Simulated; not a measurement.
Th V, 86 electrons, occupied as [Xe] 4f14 5d10 6s1.75 6p6 5f0.25 (fractional occupations, a model configuration). All-electron calculation, scalar-relativistic Kohn-Sham, PBE, spin-unpolarised, spherical densities, finite nucleus; Fermi nuclear charge, rms radius 5.7848 fm. Program: a radial shooting solver on a logarithmic mesh with Libxc functionals.

Local quantities along the radius. ELF = 1/(1 + alpha^2) is the electron localisation function; alpha = (tau - tau_W)/tau_unif compares the Pauli kinetic energy density with that of the uniform gas. tau is taken from the large components.

```
   r/bohr * ELF (the largest magnitude, 1, reaches the edge; | marks zero)
0.0007645 |                                                      *
 0.001036 |                                                      *
 0.001415 |                                                      *
 0.001934 |                                                      *
 0.002642 |                                                      *
  0.00358 |                                                      *
 0.004891 |                                                      *
 0.006682 |                                                     *
 0.009129 |                                                 *
  0.01237 |                                      *
   0.0169 |                     *
  0.02309 |                   *
  0.03129 |                                 *
  0.04275 |                                        *
  0.05841 |                              *
  0.07979 |                  *
   0.1081 |                                 *
   0.1477 |                                   *
   0.2018 |                *
   0.2757 |                                *
   0.3737 |                                     *
   0.5105 |                 *
   0.6974 |                               *
   0.9528 |                              *
    1.291 |                   *
    1.764 |                                     *
     2.41 |                                    *
    3.266 |        *
    4.462 *
```

On this mesh the ELF has minima near r = 0.020, 0.080, 0.20, 0.51, 1.3 bohr, which separate the shells, and maxima near 0.043 (0.74), 0.13 (0.71), 0.32 (0.71), 0.81 (0.66), 2.1 (0.74).

Self-consistent cycle (total energy in hartree, residual of the potential): 1: -26399.31562, 3e+01; 2: -26424.52046, 1e+01; 3: -26430.95566, 1e+00; 4: -26430.64418, 7e-01; 5: -26430.67846, 8e-02; 6: -26430.68678, 7e-03; 7: -26430.68695, 3e-03; 8: -26430.68694, 3e-04; 9: -26430.68694, 9e-05; 10: -26430.68694, 2e-05; 11: -26430.68694, 3e-06; 12: -26430.68694, 3e-07; 13: -26430.68694, 5e-08; 14: -26430.68694, 7e-09.

The run behind this took 0.2 s of wall time on one thread (processor not recorded).
